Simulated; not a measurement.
Consider the formal exchange of groups at a C–C bond: `CC(C)[O][InH2]` + `[NH2][AlH][Br]` → `[CH3][Al]([NH2])[Br]` + `CC[O][InH2]`.

Program: an electronic-structure code. Geometries: PBE0-D4/def2-TZVP. ΔE: electronic, gas phase. CBS: MP2 limit from def2 TZ/QZ plus the TZ coupled-cluster correction, frozen cores. DFT in def2-TZVPP. B3LYP here is the variant with VWN-RPA as its local correlation; programs differ in this. def2 core potentials past Kr. For Br, In outer-core shells are correlated without core-valence functions, which leaves a few kJ/mol of doubt a bond. Scalar relativity is left out up to krypton. One conformer a species, not always the lowest.

```tsv
level	ΔE (kcal/mol)	difference from CCSD(T)/CBS
revPBE-D4	-6.3	-0.1
B3LYP-D4	-6.9	-0.7
r2SCAN0-D4	-7.2	-1.0
B2PLYP	-6.7	-0.5
BLYP	-7.6	-1.4
MP2/def2-SVP	-2.8	3.4
MP2/def2-TZVPP	-6.0	0.2
SCS-MP2/def2-QZVPP	-5.8	0.4
HF/CBS(def2)	-5.4	0.8
MP2/CBS(def2)	-6.4	-0.2
CCSD(T)/CBS	-6.2	0
```

Largest T1 diagnostic among the species: 0.016.

At CCSD(T), def2-SVP lies +3.8 kcal/mol from the extrapolated value and def2-TZVPP +0.4 kcal/mol. From BLYP to BHLYP (50 % exact exchange), in def2-TZVPP and without D4, ΔE moves by +1.0 kcal/mol. Leaving LDA and LC-ωPBE aside and taking each functional with its dispersion term where it has one, the values, not all of them listed here, spread over 2.4 kcal/mol, from r2SCAN-D4 to B97M-V. LDA lies +1.5 kcal/mol from PBE without D4.

CCSD(T)/CBS has its own doubt, a few kJ/mol and more with outer-core shells, so smaller differences from it don't rank the levels.

Wall-clock times of runs on species here (6 to 14 atoms): revPBE-D4/def2-TZVPP single point (4 runs), 1 to 2.8 s each on 2 to 4 threads, plus one NVIDIA H100 GPU for one of the runs; PBE0-D4/def2-TZVP vibrational analysis (4 runs), 62 s to 5.3 min each on 2 to 4 threads, plus one NVIDIA H100 GPU for one of the runs. The processor was AMD EPYC 7R13 (where recorded). Some hosts and some GPUs were shared with other jobs. The program was a development build.
